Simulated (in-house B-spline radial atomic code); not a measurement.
**RPA and G0W0 on PBE: Cn VII (Cn6+)**

Configuration [Rn] 5f14 6d5 7s1, highest spin, mean-field start PBE. Computed with a B-spline radial code for spherical atoms: all electrons, scalar-relativistic (spin-free one-electron X2C), finite nucleus, each spin shell either full or empty, empty states to l = 9 with an (l + 1/2)⁻⁴ tail; G0W0 by contour deformation at full frequency.

The configuration is carried over from the isoelectronic series.

Without the two-electron picture change, the correlation of inner shells comes somewhat too large for so heavy an element.

Command:
```bash
python run_gw.py task.json out
```
Settings (radii: box in bohr, nucleus in fm):
```
Z                        112
electrons                106
configuration            [Rn] 5f14 6d5 7s1
hamiltonian              x2c
method                   pbe,pbe
lmax                     9
rms_radius               6.07159
spin_polarised           True
box_radius               9.29
intervals                65
ion_configuration        [Rn] 5f14 6d5
```

Run time, properties included: 44 s on 1 thread of Arm Neoverse N1 (shared host).

Energies (hartree):

| term | value |
| --- | --- |
| mean-field total | -47018.30881 |
| Hartree-Fock functional on these orbitals | -47001.26118 |
| direct second order | -11.809 |
| second-order exchange | 2.8485 |
| SOSEX correction | 2.7125 |

What is the RPA correlation energy, and what remains with SOSEX?

RPA gives -10.489 hartree (-2.69 eV per electron); RPA + SOSEX gives -7.776, and the second-order doubles -8.9605 hartree (no singles). SOSEX takes back 26 % of the RPA value.

Quasi-particle levels (eV):

```json
{"level": "7s up", "occupied": "yes", "mean field": "-75.42", "Σx - vxc": "-4.55", "Σc": "?", "QP weight": "?", "G0W0": "?"}
{"level": "6d up", "occupied": "yes", "mean field": "-83.61", "Σx - vxc": "-7.75", "Σc": "-0.49", "QP weight": "0.962", "G0W0": "-91.86"}
{"level": "6p down", "occupied": "yes", "mean field": "-140.05", "Σx - vxc": "-9.74", "Σc": "-0.28", "QP weight": "0.948", "G0W0": "-150.08"}
{"level": "6d down", "occupied": "no", "mean field": "-78.81", "Σx - vxc": "9.63", "Σc": "-3.53", "QP weight": "0.962", "G0W0": "-72.71"}
```

G0W0 = mean field + (Σx - vxc) + Σc, with Σc (partial-wave tail included) taken at the quasi-particle energy. Only the outer levels were computed. Levels of low weight are left out.

Where does G0W0 put 7s up?

At -81.73 eV, with Σc = -1.76 eV and a quasi-particle weight of 0.972.

What does it cost to remove one electron (to [Rn] 5f14 6d5) by differences of total energies, each species on its own start (correlation terms add to the Hartree-Fock functional)?

PBE 81.02 eV, Hartree-Fock functional 79.58 eV, + RPA 81.49 eV, + RPA + SOSEX 80.93 eV, + second order 82.11 eV.
